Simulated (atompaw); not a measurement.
**Scattering properties, PAW (atompaw) potential for manganese (Mn)**

- Element: manganese (Mn)
- Generator: atompaw 4.2.0.5
- Type: PAW
- Functional: PBEsol
- Relativity: scalar-relativistic
- Frozen core: [Ne] 3s2
- Valence charge: 13
- Reference configuration: 3p6 3d5 4s0 4p0 (charge +2)
- Partial waves: 4s (bound, empty): rc 2.25 bohr; 4s channel at -0.35 Ry: rc 2.25 bohr; 3p (bound): rc 0.90 bohr; 4p (bound, empty): rc 2.25 bohr; 3d (bound): rc 1.25 bohr; 3d channel at -1.1 Ry: rc 1.25 bohr
- Local potential: bessel scheme, radius 1.95 bohr
- Core correction: smooth core density matched at 1.55 bohr
- Augmentation charge: gaussian compensation charge, radius 2.05 bohr; PAW radius 2.25 bohr; waves and projectors: custom polynom2 7 10 vanderbiltortho

The phase is arctan(r·u′/u) with u = r·R(r), unwrapped; energies in Ry, scanned from -7 to 5 Ry. A pole is an energy at which the radial function vanishes at the test radius. The pseudo phase is shifted by a multiple of π to meet the all-electron one at the reference energy, and phase errors are pseudo minus all-electron; the curves can meet again beyond the range given. Levels narrower than the energy grid can be missing from the lists of poles.

| channel | radius (bohr) | reference energy (Ry) | poles, all-electron | poles, pseudo | unbroken range about the reference energy with phases within 0.05 rad | phase error 1 Ry above the reference energy (rad) |
| --- | --- | --- | --- | --- | --- | --- |
| s | 2.27 | -1.41 | 1.75 | 1.05, 1.90 | below 1.0 | +0.000 |
| p | 2.27 | -1.00 | -5.25, 2.89 | -5.25, 2.70 | the whole range | -0.009 |
| d | 2.27 | -1.78 | -1.53, 4.62 | -1.53 | below 1.2 | +0.000 |

A Bessel basis up to 400 Ry misses an occupied level by 0.14 Ry, so cutoffs and ghosts were not judged.

Phases in the s channel:

| E (Ry) | all-electron | pseudo |
| --- | --- | --- |
| -7.00 | 1.385 | 1.369 |
| -6.76 | 1.375 | 1.364 |
| -6.52 | 1.367 | 1.358 |
| -6.28 | 1.359 | 1.352 |
| -6.04 | 1.351 | 1.345 |
| -5.80 | 1.343 | 1.338 |
| -5.56 | 1.335 | 1.330 |
| -5.32 | 1.325 | 1.321 |
| -5.08 | 1.315 | 1.311 |
| -4.84 | 1.303 | 1.300 |
| -4.60 | 1.290 | 1.287 |
| -4.36 | 1.275 | 1.273 |
| -4.12 | 1.258 | 1.256 |
| -3.88 | 1.238 | 1.236 |
| -3.64 | 1.214 | 1.213 |
| -3.40 | 1.186 | 1.185 |
| -3.16 | 1.151 | 1.150 |
| -2.92 | 1.107 | 1.105 |
| -2.68 | 1.049 | 1.048 |
| -2.44 | 0.971 | 0.970 |
| -2.20 | 0.861 | 0.860 |
| -1.96 | 0.698 | 0.698 |
| -1.72 | 0.451 | 0.451 |
| -1.48 | 0.092 | 0.092 |
| -1.24 | -0.332 | -0.332 |
| -1.00 | -0.699 | -0.699 |
| -0.76 | -0.954 | -0.954 |
| -0.52 | -1.121 | -1.121 |
| -0.28 | -1.235 | -1.235 |
| -0.04 | -1.316 | -1.316 |
| 0.20 | -1.377 | -1.377 |
| 0.44 | -1.423 | -1.425 |
| 0.68 | -1.461 | -1.464 |
| 0.92 | -1.492 | -1.504 |
| 1.16 | -1.518 | -4.599 |
| 1.40 | -1.541 | -4.667 |
| 1.64 | -1.562 | -4.691 |
| 1.88 | -1.581 | -4.711 |
| 2.12 | -1.598 | -4.728 |
| 2.36 | -1.614 | -4.744 |
| 2.60 | -1.630 | -4.759 |
| 2.84 | -1.646 | -4.773 |
| 3.08 | -1.661 | -4.787 |
| 3.32 | -1.677 | -4.801 |
| 3.56 | -1.694 | -4.815 |
| 3.80 | -1.711 | -4.829 |
| 4.04 | -1.730 | -4.844 |
| 4.28 | -1.750 | -4.860 |
| 4.52 | -1.774 | -4.877 |
| 4.76 | -1.801 | -4.896 |
| 5.00 | -1.833 | -4.917 |

Timing: the atompaw run behind this needed 1 s (wall time) on one thread (processor not recorded).
